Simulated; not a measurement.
Reactions of C3H9AlS (`CCC[S][AlH2]`).

Gas-phase electronic energies from the program, PBE0-D4/def2-TZVP geometries. CCSD(T)/CBS adds triple-zeta CCSD(T) − MP2 to the extrapolated MP2 energy (def2 sets, frozen cores). This one scheme is used for every species. Double bonds are as drawn, so ΔE can hold a change between cis and trans. DFT in def2-TZVPP. Each species was taken in one conformer, which may not be the lowest.

```tsv
reaction	ωB97X-V (kJ/mol)	MP2/CBS(def2) (kJ/mol)	PBE-D4 (kJ/mol)	CCSD(T)/CBS(def2) (kJ/mol)
`CCC[S][AlH2]` + H₂O → ethanol + `C[S][AlH2]`	44	64	46	56
`CCC[S][AlH2]` + `[SiH3]P` → `[AlH2][SiH2]P` + `CCCS`	110	122	101	113
`CCC[S][AlH2]` + `NC[SiH2]N` → `NC[SiH2][NH][AlH2]` + `CCCS`	11	13	17	11
`CCC[S][AlH2]` + `OB(F)F` → `CCOB(F)F` + `C[S][AlH2]`	39	56	43	48
`CCC[S][AlH2]` + `O[SiH2]S` → `[AlH2][O][SiH2]S` + `CCCS`	-48	-46	-34	-47
`CCC[S][AlH2]` + `CCS` → `CCCSCC` + `[AlH2][SH]`	-13	-14	-11	-13
`CCC[S][AlH2]` + `OB1CC1` → `[AlH2][O]B1CC1` + `CCCS`	-29	-27	-17	-28
`CCC[S][AlH2]` + `F/C=C/[SiH3]` → `F/[C]([AlH2])=C\[SiH3]` + `CCCS`	110	118	112	113
```

Largest T1 diagnostic: 0.014, for `[AlH2][SiH2]P`.

Wall times of runs on species here: PBE0-D4/def2-TZVP vibrational analysis (13 runs), 0.8 s to 4.2 min each. They ran on 2 to 4 threads of various AMD EPYC, Arm Neoverse and Intel Xeon processors (where recorded). Some shared hosts; development build.
